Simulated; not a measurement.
Fl, 114 electrons, occupied as [Rn] 5f14 6d10 7s2 7p2 (a chosen configuration; the ground configuration is not known). All-electron calculation, Dirac Kohn-Sham, LDA (Slater exchange, Perdew-Wang correlation), spin-unpolarised, spherical densities, finite nucleus; open shells fill j = l - 1/2 first; Fermi nuclear charge, rms radius 6.1 fm (estimated from 0.836 A^(1/3) + 0.57 fm). Program: a radial shooting solver on a logarithmic mesh with Libxc functionals.

Normalised radial functions P(r) = r R(r) (large component), r in bohr:

```
   r/bohr * 5f7/2, o 7s1/2 (the largest magnitude, 1.35, reaches the edge; | marks zero, & curves that meet)
 0.001648                             *o
 0.002706                             * o
 0.004444                             *o
 0.007298                             *o
  0.01198                            o*
  0.01968                           o *
  0.03232                           o |*
  0.05307                             | o*
  0.08714                             |  o    *
   0.1431                          o  |              *
    0.235                            o|         *
   0.3859              *              |    o
   0.6337  *                   o      |
    1.041               *             o
    1.709                           * |              o
    2.784                             *          o
    4.571                             *  o
    7.507                             &
    12.33                             &
```

5f7/2: eigenvalue -91.116 eV, 1 radial node at r = 0.295 bohr, <r> = 0.683 bohr, 90 % of the charge inside 1.02 bohr. 7s1/2: eigenvalue -13.420 eV, 6 radial nodes at r = 0.00969, 0.0431, 0.113, 0.243, 0.492, 1.04 bohr, <r> = 2.22 bohr, 90 % of the charge inside 3.23 bohr.

Run time: the run behind this took 0.31 s of wall time on one thread of Arm Neoverse N1. The host was shared with other jobs.
